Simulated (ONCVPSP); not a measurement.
# francium ONCV: all-electron and pseudo phase curves

ONCVPSP 4.0.1 input, shortened (lines: element, Z, core and valence counts, functional; n l f; lmax; l rc ep ncon nbas qcut; lloc lpopt rc5 dvloc0; l nproj debl; icmod fcfact rcfact), PBEsol, scalar-relativistic:

```
  Fr 87.00   13    3  -116133      upf
    1    0    2.00
    2    0    2.00
    2    1    6.00
    3    0    2.00
    3    1    6.00
    3    2   10.00
    4    0    2.00
    4    1    6.00
    4    2   10.00
    4    3   14.00
    5    0    2.00
    5    1    6.00
    5    2   10.00
    6    0    2.00
    6    1    6.00
    7    1    1.00
    2
    0    2.40    0.00    4    7    4.60
    1    3.25    0.00    3    6    3.70
    2    2.85    0.20    4    8    4.00
    4    5    1.65   -1.00
    0    2    2.00
    1    2    3.10
    2    2    2.80
    2    0.20    0.65
```

In the d channel the program set the typed energies aside and used 0.050, 2.850 Ha.

The phase is arctan(r·R′/R) of the radial function R(r), unwrapped; energies in Ha, scanned from -3 to 5 Ha. A pole is an energy at which the radial function vanishes at the test radius. The pseudo phase is shifted by a multiple of π to meet the all-electron one at the reference energy, and phase errors are pseudo minus all-electron; the curves can meet again beyond the range given. Levels narrower than the energy grid can be missing from the lists of poles. n/a: not evaluated, since a narrow level or a reset projector energy made the automatic matching unsafe.

Task: For each channel, where are the poles, and over which energies does the pseudopotential scatter like the atom?

Result:

| channel | radius (bohr) | reference energy (Ha) | poles, all-electron | poles, pseudo | unbroken range about the reference energy with phases within 0.05 rad | phase error 1 Ha above the reference energy (rad) |
| --- | --- | --- | --- | --- | --- | --- |
| s | 2.44 | -1.10 | -0.68, 4.20 | -0.67, 4.13 | the whole range | +0.000 |
| p | 3.31 | -0.05 | -0.34, 2.04 | -0.34, 1.00, 2.16 | below 0.6 | -0.162 |
| d | 2.90 | 0.05 | 1.01, 4.61 | 0.99, 3.97 | n/a | n/a |

Note: no bound ghost flagged; GHOST(+) flagged for p at 27.1 eV, d at 117.8 eV.

Phases in the s channel:

```
E (Ha)  all-electron  pseudo
 -2.98         1.300   1.300
 -2.54         1.240   1.240
 -2.10         1.112   1.112
 -1.66         0.620   0.619
 -1.22        -1.101  -1.101
 -0.78        -1.527  -1.527
 -0.34        -1.675  -1.675
  0.10        -1.795  -1.795
  0.54        -1.974  -1.974
  0.98        -2.448  -2.448
  1.42        -3.705  -3.706
  1.86        -4.298  -4.299
  2.30        -4.486  -4.487
  2.74        -4.576  -4.577
  3.18        -4.631  -4.633
  3.62        -4.671  -4.674
  4.06        -4.703  -4.708
  4.50        -4.732  -4.740
  4.94        -4.762  -4.775
```

Timing: the ONCVPSP run behind this took 5 s of wall time on one thread (processor not recorded).
